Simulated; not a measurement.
Someone proposes this structure and relaxes it. [C3H7Te]+ (intended: bonds 2 C–C, 7 C–H, 1 C–Te, 1 H–Te), torsions set: C1-C2-C3-H9 = -60 deg, H5-C1-C2-C3 = 180 deg.

```xyz
11

C     -0.6157    -1.0359     0.5202
C      0.2998     0.1104     0.2732
C      0.1484     0.8405    -1.0125
Te     2.1500     0.2488     1.3595
H     -0.3996    -1.4807     1.4938
H     -0.4421    -1.8278    -0.2136
H     -1.6680    -0.7552     0.4929
H      0.2432     0.8642     1.1791
H      0.3146     0.1532    -1.8465
H     -0.8749     1.2089    -1.1301
H      0.8444     1.6734    -1.1160
```
Charge +1, spin multiplicity 1.

The numbers are results of PBE0/def2-TZVP with def2 ECPs, restricted, not measurements.

After 7 energy evaluations the energy has fallen by 2.80 kcal/mol and the intended bonds are there. The end point (Cs): minimum. The set torsions now read -65, -175°.

Final geometry:
Distances (Å): C1–C2 1.489, C1–H5 1.088, C1–H6 1.097, C1–H7 1.095, C2–C3 1.489, C2–Te4 2.066, C2–H8 1.280, C3–H9 1.097, C3–H10 1.095, C3–H11 1.088, Te4–H8 1.900; angles (°): C2–C1–H5 113.7, C2–C1–H6 107.4, C2–C1–H7 110.5, H5–C1–H6 108.7, H5–C1–H7 110.0, H6–C1–H7 106.2, C1–C2–C3 117.9, C1–C2–Te4 120.5, C1–C2–H8 107.5, C3–C2–Te4 120.5, C3–C2–H8 107.5, Te4–C2–H8 64.3, C2–C3–H9 107.4, C2–C3–H10 110.5, C2–C3–H11 113.7, H9–C3–H10 106.2, H9–C3–H11 108.7, H10–C3–H11 110.0, C2–Te4–H8 37.4, C2–H8–Te4 78.4.

Another start of this set ends 31.5 kcal/mol lower at this level (C[C+](C)[TeH]; C1). Bonds are judged by distance (1.2 times the sum of covalent radii, 1.32 for bridging hydrogen, 1.5 where pieces are held stiffly; atoms across a flat four-ring of two O, N, S or halogen bridges, and doubly bridged s-block atoms, are not joined).
